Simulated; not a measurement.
Reactions of `[CH3][SnH]([OH])[F]`.

Gas-phase electronic energies from the program, PBE0-D4/def2-TZVP geometries. CCSD(T)/CBS adds triple-zeta CCSD(T) − MP2 to the extrapolated MP2 energy (def2 sets, frozen cores). Functionals use def2-TZVPP. B3LYP here is the variant with VWN-RPA as its local correlation; programs differ in this. Elements past krypton have def2 core potentials. For Ge, In, Sn outer-core shells are correlated without core-valence functions, which leaves a few kJ/mol of doubt a bond. Scalar relativity is left out up to krypton. One conformer a species, not always the lowest.

```csv
reaction,HF/CBS(def2) (kcal/mol),B3LYP-D4 (kcal/mol),CCSD/CBS(def2) (kcal/mol),CCSD(T)/CBS(def2) (kcal/mol)
`[CH3][SnH]([OH])[F]` + `CC[Si](N)(N)F` → `[CH3][SnH]([CH3])[OH]` + `N[Si](N)(F)CF`,35.2,34.1,34.9,34.9
`[CH3][SnH]([OH])[F]` + `O=C(O)O[SiH2][SiH3]` → `[CH3][Sn]([OH])([OH])[F]` + `O=CO[SiH2][SiH3]`,-4.3,-7.1,-8.8,-9.4
`[CH3][SnH]([OH])[F]` + `C#[C][InH][Cl]` → `C#[C][SnH]([CH3])[F]` + `[OH][InH][Cl]`,2.5,0.8,0.7,0.5
`[CH3][SnH]([OH])[F]` + `[CH3][GeH]([NH2])[SH]` → `[CH3][SnH]([NH2])[OH]` + `[CH3][GeH]([F])[SH]`,1.2,1.4,1.4,1.3
`[CH3][SnH]([OH])[F]` + `CO[CH]1[CH2][AlH]1` → `C[O][SnH]([CH3])[OH]` + `F[CH]1[CH2][AlH]1`,14.4,14.3,14.2,14.4
`[CH3][SnH]([OH])[F]` + `OB(O)[SiH2]F` → `[OH][SnH]([F])[F]` + `C[SiH2]B(O)O`,18.5,16.3,17.5,16.8
```

Largest T1 diagnostic: 0.016, for `O=CO[SiH2][SiH3]`.

Wall times of runs on species here (5 to 15 atoms): PBE0-D4/def2-TZVPP single point (19 runs), 1.4 to 47 s each on 2 to 4 threads, plus one NVIDIA H100 GPU for 3 of the runs; PBE0-D4/def2-TZVP vibrational analysis (12 runs), 59 s to 5.9 min each on 2 to 4 threads. They ran on various AMD EPYC, Arm Neoverse and Intel Xeon processors (where recorded). Some hosts and some GPUs were shared with other jobs. The program was a development build.
